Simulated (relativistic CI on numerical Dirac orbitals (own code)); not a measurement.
## What each ingredient does to the levels of Bk LII

Base calculation: Dirac-Coulomb-Breit CI, orbitals from a KLI potential per configuration, model QED (radiative potential, 1s self-energy scaled to tabulated hydrogen-like ionisation energies), unscaled Slater integrals.

Configuration list (outside the closed core [Ar] 3d10): 4s2.4p6.4d10, 4s2.4p6.4d9.4f, 4s2.4p5.4d10.4f, 4s.4p6.4d10.4f, 4s2.4p6.4d9.5s, 4s2.4p6.4d9.5p, 4s2.4p6.4d9.5d, 4s2.4p5.4d10.5s, 4s2.4p6.4d9.5f, 4s2.4p5.4d10.5p, 4s2.4p6.4d9.5g, 4s2.4p6.4d9.6s, 4s2.4p5.4d10.5d, 4s.4p6.4d10.5s, 4s2.4p6.4d9.6p, 4s2.4p5.4d10.5f, 4s2.4p6.4d9.6d, 4p6.4d10.4f2, 4p6.4d9.4f3, 4p5.4d10.4f3, 4p6.4d9.4f2.5s, 4p6.4d9.4f2.5p, 4p6.4d9.4f2.5d. Double excitations out of closed p, d and f shells are left out; levels of such configurations are missing from the list, as are those of other unlisted configurations, and high levels can miss mixing partners. These lack a partner that the ground configuration has and come out too high: 4s2.4p5.4d10.5s, 4s2.4p6.4d9.5f, 4s2.4p5.4d10.5p, 4s2.4p6.4d9.5g, 4s2.4p6.4d9.6s.

Variants: (1) one mean potential for all configurations. Shifts of the energy above 4s2.4p6.4d10 1S_0, in eV, for the lowest level and the first level of each name with at least 55 % of one term (blank where a level changes its place among those of its configuration and J or its character, or is not in the variant):

```csv
Level,Base,Δ(1)
4s2.4p6.4d10 1S_0,0.00,0.00
4s2.4p6.4d9.4f 3P°_0,302.95,-0.31
4s2.4p6.4d9.4f 3P°_1,308.06,-0.31
4s2.4p6.4d9.4f 3F°_3,318.86,-0.31
4s2.4p6.4d9.4f 3H°_6,331.62,-0.32
4s2.4p6.4d9.4f 3F°_4,339.25,-0.32
4s2.4p6.4d9.4f 3G°_5,341.86,-0.32
4s2.4p6.4d9.4f 3D°_1,353.65,-0.32
4s2.4p6.4d9.4f 3H°_4,383.29,-0.32
4s2.4p6.4d9.4f 3G°_3,394.24,-0.32
4s2.4p6.4d9.4f 1P°_1,435.79,-0.33
4s2.4p5.4d10.4f 3D_1,666.60,-0.45
4s2.4p5.4d10.4f 3G_4,673.80,-0.45
4s2.4p5.4d10.4f 3D_2,674.18,-0.45
4s2.4p5.4d10.4f 3G_5,691.65,-0.45
4s2.4p5.4d10.4f 3F_4,701.45,-0.45
4s2.4p5.4d10.4f 1D_2,703.56,-0.45
4s2.4p6.4d9.5s 3D_3,878.96,-0.47
4s2.4p6.4d9.5s 1D_2,880.67,-0.46
4s2.4p6.4d9.5s 3D_1,950.84,-0.35
4s2.4p6.4d9.5s 3D_2,952.01,-0.34
4s2.4p6.4d9.5p 3F°_2,1034.83,-0.37
```

At this charge energies of transitions that change n are usually good to better than 1 %, and those within a shell (Δn = 0) to a few per cent.

Ionisation energy from the two ground configurations alone: base 3080.76 eV. The NIST ASD value (theoretical) is 3080 eV.

LS names give the leading component of a level, which can be under half, so a name can repeat, a term be missing and a line seem to break the LS rules.

Of two timed runs behind this, the shorter needed 2.7 s of wall time and the longer 3.4 s, on one thread of Intel Xeon Platinum 8488C (Sapphire Rapids). The hosts were shared with other jobs.
